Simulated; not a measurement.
Coupled-cluster diagnostics for Au(pzH)F (C₃H₄AuFN₂).

Geometry of the singlet (PBE-D4/def2-SVP):

| atom | x (Å) | y (Å) | z (Å) |
| --- | --- | --- | --- |
| Au1 | 2.1276 | -1.3631 | 0.6561 |
| N2 | 0.5294 | -0.2564 | 0.1725 |
| C3 | 0.3242 | 1.0749 | 0.2337 |
| C4 | -0.9746 | 1.3876 | -0.2214 |
| C5 | -1.5475 | 0.1641 | -0.5634 |
| N6 | -0.6136 | -0.7896 | -0.3118 |
| H7 | 1.1220 | 1.7287 | 0.6010 |
| H8 | -1.4358 | 2.3770 | -0.2919 |
| H9 | -2.5340 | -0.0964 | -0.9606 |
| H10 | -0.6704 | -1.8016 | -0.4382 |
| F11 | 3.6727 | -2.4251 | 1.1240 |

In the def2 sets Au takes a core potential; there is no spin–orbit coupling. Correlated methods freeze 6 core orbitals; core or outer-core shells of Au are correlated, in sets that lack core-valence functions.

(1) Estimate the CCSD(T) correlation energy, the shares of MP2 and (T), T1 and the reference's ⟨S²⟩ for: charge 0, singlet, own geometry in def2-SVP; charge 1, doublet, vertical in def2-SVP; and the rough time on 4 threads of Intel Xeon on a shared host.

Answers

(1) 
```json
{"state": "charge 0, singlet, own geometry", "basis": "def2-SVP", "correlation (eV)": "-36.211", "MP2 share (%)": "97.1", "(T) share (%)": "3.4", "T1": "0.018", "⟨S²⟩ (pure)": "0.00 (0.00)", "wall time": "60 s"}
{"state": "charge 1, doublet, vertical", "basis": "def2-SVP", "correlation (eV)": "-34.985", "MP2 share (%)": "95.8", "(T) share (%)": "3.5", "T1": "0.023", "⟨S²⟩ (pure)": "0.75 (0.75)", "wall time": "5.6 min"}
```
Customary marks for T1 are 0.02 (closed shells), 0.045 (open shells) and about 0.05 (3d metals). T1 exceeds 0.02 in 1 of 2 rows and 0.045 in 0; the higher it lies, the less the single-reference result can be trusted.
